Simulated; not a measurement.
Program: an electronic-structure code. Geometries: PBE0-D4/def2-TZVP. ΔE: electronic, gas phase. CCSD(T)/CBS is the MP2 limit (def2-TZVPP, def2-QZVPP) plus CCSD(T) − MP2 in def2-TZVPP, frozen cores. Functionals use def2-TZVPP. B3LYP here is the variant with VWN-RPA as its local correlation; programs differ in this. HSE06 is defined as in plane-wave codes. Each species was taken in one conformer, which may not be the lowest.

Consider the redistribution: `C=C[SiH2][SiH3]` + `BNC(=N)F` → `BN[SiH2]C=C` + `N=C(F)[SiH3]`.

**Question.** Is it downhill or uphill in electronic energy at CCSD(T)/CBS, and by how much? (An estimate is asked.)

**Answer.** The calculation gave: Downhill: ΔE = -0.61 eV.

**Question.** What do these levels give: LDA (SPW92), B97M-V, B3LYP-D4, r2SCAN0-D4, HSE06-D4, CAM-B3LYP-D4, B2PLYP, RPA@PBE/def2-TZVPP, HF/def2-SVP, HF/def2-QZVPP, HF/CBS(def2), CCSD/CBS(def2)? (Estimate.)

**Answer.** The program gave: LDA (SPW92) -0.25, B97M-V -0.39, B3LYP-D4 -0.50, r2SCAN0-D4 -0.41, HSE06-D4 -0.34, CAM-B3LYP-D4 -0.53, B2PLYP -0.57, RPA@PBE/def2-TZVPP -0.58, HF/def2-SVP -0.31, HF/def2-QZVPP -0.59, HF/CBS(def2) -0.59, CCSD/CBS(def2) -0.61 eV.

Largest T1 diagnostic among the species: 0.014.

Leaving LDA and LC-ωPBE aside and taking each functional with its dispersion term where it has one, the values, not all of them listed here, spread over 0.25 eV, from ωB97M-V to PBE-D4. LDA lies +0.08 eV from PBE without D4. At CCSD(T), def2-SVP lies +0.30 eV from the extrapolated value and def2-TZVPP +0.04 eV.

Wall-clock times of runs on species here (8 to 13 atoms): HSE06-D4/def2-TZVPP single point, 2.3 s on 4 threads; CAM-B3LYP-D4/def2-TZVPP single point (4 runs), 2.4 to 6 s each on 2 to 4 threads; wB97M-V/def2-TZVPP single point (4 runs), 7 to 20 s each on 2 to 4 threads; PBE0-D4/def2-TZVP vibrational analysis (4 runs), 77 s to 5 min each on 2 to 4 threads. They ran on Arm Neoverse V1 or Arm Neoverse V2 (where recorded). Some hosts were shared with other jobs. The program was a development build.
